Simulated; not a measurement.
`[NH2][Zn][CH2]C=O` → `[CH3][Zn][O]C=N`  (isomerisation)

Program: an electronic-structure code. Geometries: PBE0-D4/def2-TZVP. ΔE: electronic, gas phase. CBS: MP2 limit from def2 TZ/QZ plus the TZ coupled-cluster correction, frozen cores. Functionals use def2-TZVPP. B3LYP here is the variant with VWN-RPA as its local correlation; programs differ in this. Scalar relativity is left out up to krypton. One conformer a species, not always the lowest.

| level | ΔE (eV) |
| --- | --- |
| r2SCAN-D4 | -0.23 |
| PBE0-D4 | -0.18 |
| B3LYP-D4 | -0.22 |
| ωB97X-V | -0.19 |
| HF/def2-TZVPP | -0.26 |
| CCSD/def2-TZVPP | -0.20 |
| HF/def2-QZVPP | -0.27 |
| MP2/def2-QZVPP | -0.13 |

What does CCSD(T)/CBS give? (An estimate is asked.)

The calculation gave: -0.19 eV. The listed levels differ from it by -0.04, 0.01, -0.03, 0.00, -0.07, -0.01, -0.08, 0.06 eV.

Largest T1 diagnostic among the species: 0.016.

In def2-TZVPP, CCSD(T) changes the Hartree–Fock value by +0.06 eV (the triples alone add −0.00 eV) and MP2 by +0.13 eV.

Wall times of runs on species here (10 atoms): PBE0-D4/def2-TZVPP single point (2 runs), 2.8 to 5.5 s each; PBE0-D4/def2-TZVP vibrational analysis, 2.9 min. They ran on 4 threads of AMD EPYC 7B13 or Arm Neoverse V2. The hosts were shared, so the times are rough. The program was a development build.
